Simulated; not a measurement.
The numbers below are computed, except where a source is named.
All-electron atom: Fm I in [Rn] 5f12 7s2.

Level of theory: scalar-relativistic Kohn-Sham, Wu-Cohen GGA, spin-polarised, spherical densities, finite nucleus; open shells are filled with parallel spins first (spin-orbit coupling, left out, can overturn this in heavy ions); Fermi nuclear charge, rms radius 5.89 fm (estimated from 0.836 A^(1/3) + 0.57 fm) (a radial shooting solver on a logarithmic mesh with Libxc functionals).

Energy parts (hartree):
| part | energy |
|---|---|
| total | -34690.7535 |
| kinetic | 42381.6365 |
| electron-nucleus | -89289.2914 |
| Hartree | 12765.3161 |
| exchange-correlation | -548.4147 |

Orbitals (lengths in bohr, moments of r in powers of bohr; <r^-3> diverges for s and p1/2; r(max) is where P^2 peaks; r(90%) holds 90 % of the orbital's charge):
orbital	occ.	eigenvalue (hartree)	r(max)	r(90%)	<1/r>	<r^-3>
1s up	1	-5238.563	0.006921	0.0225	143.7	-
1s down	1	-5238.563	0.006921	0.0225	143.7	-
2s up	1	-1012.279	0.04226	0.0790	33.94	-
2s down	1	-1012.279	0.04226	0.0790	33.94	-
2p up	3	-813.8823	0.03707	0.0789	26.91	68330
2p down	3	-813.8819	0.03707	0.0789	26.91	68330
3s up	1	-262.1885	0.1204	0.192	12.40	-
3s down	1	-262.1782	0.1204	0.192	12.40	-
3p up	3	-208.1442	0.1253	0.204	10.45	17130
3p down	3	-208.1332	0.1253	0.204	10.45	17140
3d up	5	-167.0931	0.1029	0.193	9.593	1750
3d down	5	-167.0844	0.1029	0.193	9.593	1750
4s up	1	-69.87131	0.2669	0.399	5.436	-
4s down	1	-69.86456	0.2669	0.399	5.435	-
4p up	3	-52.27655	0.2895	0.439	4.666	4708
4p down	3	-52.27085	0.2895	0.439	4.666	4707
4d up	5	-36.63949	0.2919	0.464	4.208	445.4
4d down	5	-36.63312	0.2919	0.464	4.208	445.4
4f up	7	-20.82519	0.2496	0.467	3.869	102.8
4f down	7	-20.81526	0.2496	0.467	3.869	102.8
5s up	1	-16.03157	0.5431	0.798	2.516	-
5s down	1	-16.00082	0.5428	0.798	2.519	-
5p up	3	-10.38825	0.6084	0.913	2.136	1216
5p down	3	-10.34936	0.6080	0.913	2.138	1219
5d up	5	-5.03819	0.6782	1.08	1.793	96.52
5d down	5	-4.99374	0.6777	1.08	1.795	96.74
5f up	7	-0.20361	0.8248	1.81	1.212	11.37
5f down	5	-0.16241	0.8249	1.85	1.202	11.23
6s up	1	-2.21669	1.139	1.78	1.062	-
6s down	1	-2.17929	1.140	1.79	1.058	-
6p up	3	-0.92992	1.394	2.34	0.8053	176.5
6p down	3	-0.90414	1.399	2.36	0.7997	173.3
7s up	1	-0.15077	3.179	5.65	0.3277	-
7s down	1	-0.14776	3.212	5.71	0.3241	-

The highest occupied level is 7s down at -4.021 eV. Spin moment in Bohr magnetons: 2. Summed over all electrons, <r^2> = 87.24 bohr^2, which gives a Langevin (diamagnetic) susceptibility term of -69.1 x 10^-6 cm^3/mol. The density falls to 0.001 e/bohr^3 at r = 5.00 bohr. For comparison, the ionisation energy in NIST's Atomic Spectra Database is 6.5 eV (semi-empirical). In exact Kohn-Sham theory the highest level is minus the ionisation energy, but local and semilocal functionals leave it too shallow, through self-interaction and a potential that decays too fast; potentials with the right tail come closer. The spin density at the nucleus is -0.15 e/bohr^3 (1s 0.02, 2s -1.52, 3s -9.80, 4s 8.89, 5s -32.90, 6s 27.60, 7s 7.56). The electron density at the nucleus is 1.367e+07 e/bohr^3 (large components only).

The run behind this took 0.49 s on one thread (processor not recorded).
